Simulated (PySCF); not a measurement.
Work out the structure from these simulated measurements.

Formula: C5H12OSSi.

- Dipole: 3.38 D [PBE0/pcSseg-1]
- Rotational structure: rotational constants A, B, C: 2.562, 1.008, 0.852 GHz [GFN2-xTB]
- NMR, other nuclei: isotropic shieldings of nuclei other than C and H, by class: 255 (1 O), 418 (1 Si), 592 (1 S) ppm [GIAO PBE0/pcSseg-1]
- 13C NMR: chemical shifts (computed TMS as zero) by class: 80.9 (1 C), 72.4 (1 C), 39.9 (1 C), 28.7 (1 C), 27.0 (1 C) ppm [GIAO PBE0/pcSseg-1]
- 1H NMR: chemical shifts (computed TMS as zero) by class: 4.49 (1 H), 4.45 (3 H), 4.14 (1 H), 3.58 (1 H), 1.86 (1 H), 1.78 (1 H), 1.64 (1 H), 1.64 (1 H), 1.41 (1 H), 1.30 (1 H) ppm [GIAO PBE0/pcSseg-1]

Gas-phase values; electronic properties from PySCF, density fitting. Levels stand in brackets. Geometry: GFN2-xTB, one conformer, isolated molecule. NMR values are class means; diastereotopic atoms form classes of their own.

Problem. Propose a structure and show how it fits.

Solution. Numbering: `[SiH3:1][S:2][C@@H:3]1[CH2:4][CH2:5][CH2:6][CH2:7][O:8]1`. Its formula, C5H12OSSi, gives 1 degree of unsaturation: 1 ring and 0 π bonds in the structure found. 5 carbons fall into 5 classes; from least to most shielded: ring sp3 carbon bound to oxygen [C3] (80.9 ppm), ring sp3 carbon bound to oxygen [C7] (72.4 ppm), ring CH2 carbon [C4] (39.9 ppm), ring CH2 carbon [C6] (28.7 ppm), ring CH2 carbon [C5] (27.0 ppm). Hydrogen classes from least to most shielded: 1 H on an sp3 carbon bound to oxygen, C3 (4.49 ppm), 3 H on an SiH3 silicon, Si1 (4.45 ppm), 1 H on an sp3 carbon bound to oxygen, C7 (4.14 ppm), 1 H on an sp3 carbon bound to oxygen, C7 (3.58 ppm), 1 H on a ring CH2 carbon, C5 (1.86 ppm), 1 H on a ring CH2 carbon, C4 (1.78 ppm), 1 H on a ring CH2 carbon, C4 (1.64 ppm), 1 H on a ring CH2 carbon, C6 (1.64 ppm), 1 H on a ring CH2 carbon, C5 (1.41 ppm), 1 H on a ring CH2 carbon, C6 (1.30 ppm). The other shieldings belong to: 255 ppm, cyclic ether oxygen [O8]; 418 ppm, SiH3 silicon [Si1]; 592 ppm, sulfur bonded to C and Si [S2]. The optimised geometry has point group C1 and is an asymmetric top. Structure: `C1CC[C@H](OC1)S[SiH3]`. Computed isomers that give other values at the same levels: `CC/C=C\CO[SiH2]S` (13C chemical shifts (computed TMS as zero) by class: 140.0 (1 C), 136.3 (1 C), 64.1 (1 C), 25.8 (1 C), 16.6 (1 C) ppm); `C=CC[Si@](O)(S)CC` (13C chemical shifts (computed TMS as zero) by class: 144.0 (1 C), 121.4 (1 C), 27.5 (1 C), 14.6 (1 C), 8.7 (1 C) ppm); `CC[C@@H]1CS[C@@H]1O[SiH3]` (13C chemical shifts (computed TMS as zero) by class: 83.6 (1 C), 50.6 (1 C), 34.3 (1 C), 28.3 (1 C), 11.4 (1 C) ppm). The assignments are read from this structure; whether some other isomer fits the data as well wasn't checked. The mirror image fits equally.

Cost: 4 timed runs behind this (PBE0/pcSseg-1 NMR shielding; inputs of 20 atoms) took 36 s to 2.8 min of wall time each, on one thread of various AMD EPYC, Arm Neoverse and Intel Xeon processors (where recorded). Some hosts were shared, so the times are rough.
